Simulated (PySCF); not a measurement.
## Worked example: oscillator strength and radiative lifetime

Al(H)2(Cl)(OH2) (AlClH₄O), SMILES O.[AlH2][Cl] (of its parts, which are bonded in the computed structure), neutral, multiplicity 1.

Coordinates come from a PBE-D3(BJ)/def2-TZVP optimisation.

TDDFT-PBE0/def2-SVPD (PySCF) puts the first singlet state with f over 0.02 at 7.07 eV (vertical), with the transition dipole (0.006, 0.602, 0.339) in atomic units.

Task: Find the oscillator strength, the wavelength and the radiative lifetime that this transition would have in vacuum if emission retraced absorption.

Result: 
|μ|² = 0.4774 au, so |μ| = 1.76 D. ΔE = 7.07/27.211 = 0.2598 hartree. f = (2/3) ΔE |μ|² = 0.083 (the program prints 0.083).
λ = 1239.84/7.07 = 175 nm; ν = 57023 cm⁻¹.
Einstein's coefficient A = 0.6670 ν² f s⁻¹ (ν in cm⁻¹) = 1.8e8 s⁻¹, so τ = 1/A = 5.6 ns. This state is S3; the lower singlets have f = 0.003, 0.010. The figure is the radiative limit of this one transition; relaxation, internal conversion, crossing to triplets and a medium change what is measured.
